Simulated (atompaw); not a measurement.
Building the PAW (atompaw) potential for lead (Pb) (PBE, scalar-relativistic).

* Element: lead (Pb)
* Generator: atompaw 4.2.0.5
* Type: PAW
* Functional: PBE
* Relativity: scalar-relativistic
* Frozen core: [Xe] 4f14
* Valence charge: 14
* Reference configuration: 5d10 6s2 6p0 (charge +2)
* Partial waves: 6s (bound): rc 1.85 bohr; 6s channel at -0.4 Ry: rc 1.90 bohr; 6p (bound, empty): rc 1.90 bohr; 6p channel at -0.3 Ry: rc 1.90 bohr; 5d (bound): rc 1.50 bohr; 5d channel at -1.35 Ry: rc 1.90 bohr
* Local potential: troulliermartins scheme with l = 3 at -0.5 Ry, radius 1.35 bohr
* Core correction: smooth core density matched at 1.30 bohr
* Augmentation charge: besselshape compensation charge, radius 1.60 bohr; PAW radius 1.90 bohr; waves and projectors: custom polynom vanderbiltortho

All-electron outer shells of the reference configuration (PBE, scalar-relativistic, ld1.x):

```csv
shell,level (eV),outermost node (bohr),outermost maximum (bohr)
5p,-102.61,0.49,0.88
5d,-37.85,0.52,1.07
6s,-27.44,1.01,1.93
6p,-17.17,1.18,2.41
```

Task: Is a potential produced?

Result: No. atompaw 4.2.0.5 stopped with "atompaw: The overlap operator has at least one negative eigenvalue!": the overlap operator built from these waves and projectors is not positive definite.

Timing: the atompaw run behind this lasted 13 s of wall time on one thread (processor not recorded).
